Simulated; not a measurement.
`FC(F)(F)[O][GeH3]` + CH₃OH → `C[O][GeH3]` + `OC(F)(F)F` at 600 K and 1 bar (ligand exchange at a Ge–O bond).

Program: an electronic-structure code. Geometries: PBE0-D4/def2-TZVP. ΔE: electronic, gas phase. CCSD(T)/CBS is the MP2 limit (def2-TZVPP, def2-QZVPP) plus CCSD(T) − MP2 in def2-TZVPP, frozen cores. This one scheme is used for every species. For Ge outer-core shells are correlated without core-valence functions, which leaves a few kJ/mol of doubt a bond. Scalar relativity is left out up to krypton. Each species was taken in one conformer, which may not be the lowest.

```csv
species,CCSD(T)/CBS energy (Eh),H − E (kJ/mol),S (J/(mol·K))
`FC(F)(F)[O][GeH3]`,-2490.53861,172.9,452.4
CH₃OH,-115.61712,163.6,277.3
`C[O][GeH3]`,-2192.93708,218.7,379.2
`OC(F)(F)F`,-413.21409,116.8,349.1
```

H − E and S are ideal-gas, rigid-rotor, harmonic terms from PBE0-D4/def2-TZVP, for one conformer and one mirror image of each species. 1 Eh = 2625.50 kJ/mol, R = 8.31446 J/(mol·K).

By hand: ΔE, ΔH, ΔS and ΔG.

ΔE = (-2192.93708) + (-413.21409) − (-2490.53861) − (-115.61712) = 0.00456 Eh = 12.0 kJ/mol. Δ(H − E) = 218.7 + 116.8 − 172.9 − 163.6 = -1.0, so ΔH = 11.0 kJ/mol. ΔS = 379.2 + 349.1 − 452.4 − 277.3 = -1.4 J/(mol·K). ΔG = 11.0 − 600 × (-1.4)/1000 = 11.8 kJ/mol.

By hand: the equilibrium constant, and the temperature at which ΔG would vanish if ΔH and ΔS stayed fixed.

log₁₀ K = −ΔG/(RT ln 10) = -1.0. ΔH and −TΔS have one sign here, so there is no such temperature.

The number of gas molecules stays the same, so ΔS is small and ΔH decides. A doubt of 5 kJ/mol in ΔE shifts log₁₀ K by 0.4 here. Other conformers and mirror images would add mixing entropy, several J/(mol·K) or more a flexible species. Modes under 60 cm⁻¹, often nearly free rotors, make the harmonic entropy too high. These are equilibria of isolated gas molecules and say nothing of rates. Largest T1 diagnostic: 0.012 (customary marks: 0.02 for closed shells, 0.045 for open ones).

ΔS is within the doubt of such terms, so its sign, and with it that verdict, could turn.

Wall times of runs on species here (6 to 9 atoms): PBE0-D4/def2-TZVPP single point (4 runs), 1.2 to 3.6 s each on 2 to 4 threads; MP2/def2-QZVPP single point (3 runs), 11 to 28 s each on 2 to 4 threads; PBE0-D4/def2-TZVP relaxation (4 runs), 6 to 54 s each on 2 to 4 threads; CCSD(T)/def2-TZVPP single point (4 runs), 6.5 s to 6.7 min each on 2 to 4 threads; PBE0-D4/def2-TZVP vibrational analysis (4 runs), 29 s to 3.1 min each on 2 to 4 threads; CCSD(T)/def2-QZVPP single point, 87 s on 2 threads. The processor was Arm Neoverse V1 (where recorded). Some hosts were shared, and the program was a development build.
